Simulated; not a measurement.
The samarium ion Sm+, configuration [Kr] 4d10 4f6 5p6 6s1 6p2 (not the ground configuration). Calculated with a radial shooting solver on a logarithmic mesh with Libxc functionals: Dirac Kohn-Sham, RPBE, spin-unpolarised, spherical densities, finite nucleus; open shells fill j = l - 1/2 first; Fermi nuclear charge, rms radius 5.0819 fm.

Normalised radial functions P(r) = r R(r) (large component), r in bohr:

```
   r/bohr * 4d3/2, o 6p1/2 (the largest magnitude, 1.36, reaches the edge; | marks zero, & curves that meet)
 0.001096                             &
 0.001286                             &
 0.001497                             &
 0.001743                             &
 0.002029                             &
 0.002362                             &
  0.00275                             &
 0.003227                             &
 0.003756                             &
 0.004373                             &
 0.005091                             &
 0.005927                             &
   0.0069                             &
 0.008097                             &
 0.009426                             &
  0.01097                             &
  0.01277                             *o
  0.01487                             *o
  0.01731                             *o
  0.02032                             |&
  0.02365                             |&
  0.02754                             |&
  0.03206                             |o*
  0.03732                             | &
  0.04379                             | o*
  0.05098                             | o *
  0.05935                             |o    *
   0.0691                             |o      *
  0.08044                             |o        *
  0.09364                             o           *
   0.1099                            o|             *
   0.1279                           o |              *
   0.1489                           o |              *
   0.1734                           o |             *
   0.2018                           o |           *
    0.235                            o|      *
   0.2757                             &
    0.321                      *      |o
   0.3737              *              |  o
   0.4351        *                    |  o
   0.5065   *                         |  o
   0.5944  *                          | o
   0.6919    *                        o
   0.8055        *                  o |
   0.9377             *           o   |
    1.092                  *    o     |
    1.271                      *o     |
    1.491                         &   |
    1.736                           *o|
    2.021                            *| o
    2.353                             *     o
    2.739                             *        o
    3.189                             *          o
    3.742                             *           o
    4.357                             *          o
    5.072                             *       o
    5.905                             *     o
    6.874                             *   o
    8.002                             * o
    9.391                             *o
    10.93                             &
    12.73                             &
```

4d3/2: eigenvalue -151.10 eV, 1 radial node at r = 0.277 bohr, <r> = 0.665 bohr, 90 % of the charge inside 1.000 bohr. 6p1/2: eigenvalue -8.349 eV, 4 radial nodes at r = 0.0938, 0.279, 0.692, 1.82 bohr, <r> = 4.01 bohr, 90 % of the charge inside 5.76 bohr.

Time and hardware: the run behind this took 0.14 s of wall time on one thread (processor not recorded).
